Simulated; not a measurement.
Species: the francium ion Fr4+. Configuration: [Hg] 6p3.

Calculated with a radial shooting solver on a logarithmic mesh with Libxc functionals: Dirac Kohn-Sham, Slater X-alpha with alpha = 0.83, spin-unpolarised, spherical densities, point nucleus; open shells fill j = l - 1/2 first.

Energy parts (hartree):
| part | energy |
|---|---|
| total | -24404.2758 |
| kinetic | 29121.9856 |
| electron-nucleus | -62158.6923 |
| Hartree | 9144.8876 |
| exchange | -512.4568 |

Orbitals (lengths in bohr, moments of r in powers of bohr; <r^-3> diverges for s and p1/2; r(max) is where P^2 peaks):
| orbital | occ. | eigenvalue (hartree) | <r^-3> | r(max) | <r^4> | <r^2> |
|---|---|---|---|---|---|---|
| 1s1/2 | 2 | -3726.867 | - | 0.008938 | 2.614e-07 | 0.0003049 |
| 2s1/2 | 2 | -683.6725 | - | 0.05269 | 0.00003639 | 0.004530 |
| 2p1/2 | 2 | -658.5514 | - | 0.03809 | 0.00002112 | 0.003154 |
| 2p3/2 | 4 | -551.1339 | 28990 | 0.04640 | 0.00003672 | 0.004325 |
| 3s1/2 | 2 | -170.1479 | - | 0.1483 | 0.001299 | 0.02927 |
| 3p1/2 | 2 | -158.6776 | - | 0.1377 | 0.001112 | 0.02642 |
| 3p3/2 | 4 | -134.2611 | 7030 | 0.1543 | 0.001666 | 0.03263 |
| 3d3/2 | 4 | -115.6406 | 1246 | 0.1191 | 0.001069 | 0.02464 |
| 3d5/2 | 6 | -110.5396 | 987.9 | 0.1236 | 0.001204 | 0.02630 |
| 4s1/2 | 2 | -42.48649 | - | 0.3313 | 0.02723 | 0.1376 |
| 4p1/2 | 2 | -37.39053 | - | 0.3278 | 0.02812 | 0.1382 |
| 4p3/2 | 4 | -31.18850 | 1799 | 0.3607 | 0.04099 | 0.1673 |
| 4d3/2 | 4 | -22.93563 | 295.0 | 0.3495 | 0.04464 | 0.1694 |
| 4d5/2 | 6 | -21.77715 | 228.0 | 0.3593 | 0.04972 | 0.1789 |
| 4f5/2 | 6 | -10.95348 | 53.94 | 0.3101 | 0.06017 | 0.1807 |
| 4f7/2 | 8 | -10.66689 | 50.81 | 0.3144 | 0.06354 | 0.1858 |
| 5s1/2 | 2 | -9.78395 | - | 0.7010 | 0.5467 | 0.6217 |
| 5p1/2 | 2 | -7.89672 | - | 0.7263 | 0.6842 | 0.6885 |
| 5p3/2 | 4 | -6.54642 | 388.8 | 0.7992 | 1.018 | 0.8392 |
| 5d3/2 | 4 | -3.80699 | 49.62 | 0.8844 | 1.982 | 1.135 |
| 5d5/2 | 6 | -3.61577 | 37.77 | 0.9100 | 2.239 | 1.205 |
| 6s1/2 | 2 | -2.47359 | - | 1.534 | 13.34 | 3.076 |
| 6p1/2 | 2 | -1.94628 | - | 1.686 | 20.71 | 3.807 |
| 6p3/2 | 1 | -1.71577 | 66.60 | 1.863 | 30.04 | 4.601 |

The highest occupied level is 6p3/2 at -46.688 eV. For comparison, the ionisation energy in NIST's Atomic Spectra Database is 50 eV (theoretical). In exact Kohn-Sham theory the highest level is minus the ionisation energy, but local and semilocal functionals leave it too shallow, through self-interaction and a potential that decays too fast; potentials with the right tail come closer.

Beside tabulated values, note that spin-unpolarised runs miss the spin-polarisation part of the exchange energy of open shells.

Time and hardware: the run behind this needed 0.19 s on one thread (processor not recorded).
